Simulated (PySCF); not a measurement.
Telling isomers of C5H8O4Si apart by NMR

How the numbers were obtained: GFN2-xTB structure, shielding tensors at PBE0/pcSseg-1 (GIAO), in PySCF 2.14.0 with density-fitted response routines (averaged over atoms made equivalent by symmetry, fast rotation or ring inversion, non-relativistic Hamiltonian, no solvent, a single conformation).

Referencing at the same level of theory: 1H (σ = 31.72 ppm) and 13C (σ = 186.93 ppm) vs TMS. Where no couplings were computed, multiplicities follow the n + 1 count of equivalent neighbours, and m marks all less simple cases (inequivalent or close neighbours, rings, F or P nearby). Shifts are as computed. Against solution values, carbons near 30 ppm lie about +3 ppm off and those near 130 ppm about +5 ppm. Of 1309 compounds with measured shifts, 239 miss one by over three times the rms of a fit or turn the order of signals round; such compounds aren't used in these exercises.

(1) Tabulate the signals of `C[SiH2]C(=O)O[C@@H]1OCC1=O`, `C=CCOC(=O)C(=O)O[SiH3]`, `CC(=O)O[SiH2]OC(C)=C=O`, `C[SiH2]C(=O)O[C@H]1CC(=O)O1`, `CO/C=C(/OC=O)C(=O)[SiH3]` and their relative energies.

(2) What is the quickest way to tell C=CCOC(=O)C(=O)O[SiH3] from CO/C=C(/OC=O)C(=O)[SiH3]?

(3) What is the quickest way to tell CC(=O)O[SiH2]OC(C)=C=O from C[SiH2]C(=O)O[C@H]1CC(=O)O1?

(4) What is the quickest way to tell C[SiH2]C(=O)O[C@@H]1OCC1=O from CO/C=C(/OC=O)C(=O)[SiH3]?

## Answers

(1) 
| SMILES | carbon types | δC | δH | E rel. (kcal/mol) |
| --- | --- | --- | --- | --- |
| C[SiH2]C(=O)O[C@@H]1OCC1=O | 2×C 1×CH 1×CH2 1×CH3 | 208.9, 187.0, 107.3, 90.8, -7.9 | 7.86 (s, 1H), 5.54 (m, 1H), 5.35 (m, 1H), 4.45 (m, 1H), 4.34 (m, 1H), 0.47 (m, 3H) | 41.7 |
| C=CCOC(=O)C(=O)O[SiH3] | 2×C 1×CH 2×CH2 | 163.4, 162.9, 139.9, 130.5, 71.8 | 6.08 (m, 1H), 5.90 (m, 1H), 5.77 (m, 1H), 4.94 (s, 3H), 4.93 (d, 2H) | 14.0 |
| CC(=O)O[SiH2]OC(C)=C=O | 3×C 2×CH3 | 252.7, 176.7, 85.9, 24.3, 16.7 | 5.40 (s, 2H), 2.37 (s, 3H), 2.14 (s, 3H) | 0.0 |
| C[SiH2]C(=O)O[C@H]1CC(=O)O1 | 2×C 1×CH 1×CH2 1×CH3 | 188.2, 169.0, 81.8, 48.4, -8.0 | 7.33 (m, 1H), 4.42 (m, 1H), 4.28 (m, 1H), 3.53 (m, 1H), 3.41 (m, 1H), 0.53 (m, 3H) | 15.0 |
| CO/C=C(/OC=O)C(=O)[SiH3] | 2×C 2×CH 1×CH3 | 220.3, 162.6, 155.7, 146.4, 62.2 | 8.44 (s, 1H), 8.29 (s, 1H), 4.15 (s, 3H), 3.96 (s, 3H) | 60.3 |

Energies are electronic energies at PBE0/pcSseg-1 on these geometries, without zero-point or thermal terms, each for the one conformer computed, which needn't be the lowest.

(2) Both give the same number of carbon signals, but DEPT or the intensities differ. The first has a terminal =CH2 carbon at 130.5 ppm, the second a methyl carbon bonded to O (CH3) at 62.2 ppm. Their most deshielded carbons lie at 163.4 and 220.3 ppm. In the proton spectra the most deshielded non-exchanging signals are 6.08 (m, 1H) and 8.44 (s, 1H).

(3) Both give the same number of carbon signals, but DEPT or the intensities differ. The first has a central carbon of a ketene (C) at 252.7 ppm, the second an sp3 carbon bearing two oxygens (CH) at 81.8 ppm. Their most deshielded carbons lie at 252.7 and 188.2 ppm. In the proton spectra the most deshielded non-exchanging signals are 5.40 (s, 2H) and 7.33 (m, 1H).

(4) Both give the same number of carbon signals, but DEPT or the intensities differ. The first has an sp3 CH2 bonded to O, α to a carbonyl at 90.8 ppm, the second a methyl carbon bonded to O (CH3) at 62.2 ppm. Their most deshielded carbons lie at 208.9 and 220.3 ppm. In the proton spectra the most deshielded non-exchanging signals are 7.86 (s, 1H) and 8.44 (s, 1H).

Timing: 5 timed runs behind this (PBE0/pcSseg-1 NMR shielding; inputs of 18 atoms) took 49 s to 1.8 min of wall time each (median 88 s), on one thread of Arm Neoverse N1 or Arm Neoverse V2 (where recorded). Some hosts were shared, so the times are rough.
